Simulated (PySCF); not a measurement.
Work out the structure from these simulated measurements.

Elements present: C, H, N and P. Monoisotopic mass: 135.0238 u.

| Item | Value |
| --- | --- |
| Rotational structure | rotational constants A, B, C: 3.380, 0.913, 0.722 GHz [GFN2-xTB] |
| 13C NMR | chemical shifts (computed TMS as zero) by class: 267.4 (1 C), 157.8 (1 C), 155.5 (1 C), 146.7 (1 C), 134.6 (1 C), 128.4 (1 C), 106.3 (1 C) ppm [GIAO PBE0/pcSseg-1] |
| Polarisability | 117.5 au [CAM-B3LYP/def2-SVPD] |
| 1H NMR | chemical shifts (computed TMS as zero) by class: 9.49 (1 H), 8.84 (1 H), 8.00 (1 H), 7.40 (1 H), 6.43 (2 H) ppm [GIAO PBE0/pcSseg-1] |
| UV, first state | lowest singlet excitation: 4.27 eV (290 nm, f = 0.003) [TDDFT CAM-B3LYP/def2-SVPD] |
| NMR, other nuclei | isotropic shieldings of nuclei other than C and H, by class: -91 (1 N), 269 (1 P) ppm [GIAO PBE0/pcSseg-1] |

Gas-phase values; electronic properties from PySCF, density fitting. Levels stand in brackets. The structure is a single GFN2-xTB conformer in the gas phase; no vibrational or solvent corrections. NMR values are class means; diastereotopic atoms form classes of their own.

**Question.** Which formula fits the mass and the elements?

**Answer.** C7H6NP (calculated 135.0238). No other formula that holds each of these elements comes within 0.0003 u with a fitting electron parity and a possible valence count.

**Question.** What is the compound? Reason from the data.

**Answer.** Numbering: `[CH2:1]=[C:2]=[P:3][c:4]1[cH:5][cH:6][cH:7][n:8][cH:9]1`. 7 carbons fall into 7 classes; from least to most shielded: central carbon of cumulated double bonds [C2] (267.4 ppm), aromatic CH next to a ring nitrogen [C9] (157.8 ppm), aromatic CH next to a ring nitrogen [C7] (155.5 ppm), aromatic CH carbon [C5] (146.7 ppm), substituted aromatic carbon [C4] (134.6 ppm), aromatic CH carbon [C6] (128.4 ppm), outer carbon of cumulated double bonds [C1] (106.3 ppm). Hydrogen classes from least to most shielded: 1 H on an aromatic CH next to a ring nitrogen, C9 (9.49 ppm), 1 H on an aromatic CH next to a ring nitrogen, C7 (8.84 ppm), 1 H on an aromatic CH carbon, C5 (8.00 ppm), 1 H on an aromatic CH carbon, C6 (7.40 ppm), 2 H on an outer carbon of cumulated double bonds, C1 (6.43 ppm). The other shieldings belong to: -91 ppm, pyridine-type nitrogen [N8]; 269 ppm, phosphorus bonded to 2 C [P3]. S1 is mainly HOMO−1→LUMO (weight 0.86); the largest Löwdin shares of the orbital it empties are 0.34 on the pyridine-type nitrogen, 0.18 on the phosphorus bonded to 2 C, 0.09 on the outer carbon of cumulated double bonds and 0.09 on the central carbon of cumulated double bonds, of the orbital it fills 0.26 on the phosphorus bonded to 2 C, 0.24 on the central carbon of cumulated double bonds, 0.11 on the substituted aromatic carbon and 0.07 on the outer carbon of cumulated double bonds. The optimised geometry has point group Cs and is an asymmetric top. Structure: `C=C=Pc1cccnc1`. Computed isomers that give other values at the same levels: `Cc1cpcc(C#N)c1` (13C chemical shifts (computed TMS as zero) by class: 167.8 (1 C), 166.9 (1 C), 149.5 (1 C), 140.3 (1 C), 124.9 (1 C), 122.9 (1 C), 27.8 (1 C) ppm); `Cc1cc(C#N)ccp1` (13C chemical shifts (computed TMS as zero) by class: 181.8 (1 C), 166.1 (1 C), 143.4 (1 C), 140.0 (1 C), 125.7 (1 C), 117.3 (1 C), 27.5 (1 C) ppm); `Cc1cccc(C#N)p1` (13C chemical shifts (computed TMS as zero) by class: 182.2 (1 C), 148.5 (1 C), 144.0 (1 C), 141.0 (1 C), 135.3 (1 C), 125.5 (1 C), 27.4 (1 C) ppm). The assignments are read from this structure; whether some other isomer fits the data as well wasn't checked.

Shape of the structure used: `[CH2:1]=[C:2]=[P:3][c:4]1[cH:5][cH:6][cH:7][n:8][cH:9]1`: C2–P3–C4–C5 180°.

Wall time of the runs with 15 atoms in the input: PBE0/pcSseg-1 NMR shielding (4 runs), 28 to 98 s each; TDDFT CAM-B3LYP/def2-SVPD, 1.7 min. They ran on one thread of various Arm Neoverse processors (where recorded). The times give a sense of scale, and aren't a controlled comparison. Some hosts were shared with other jobs.
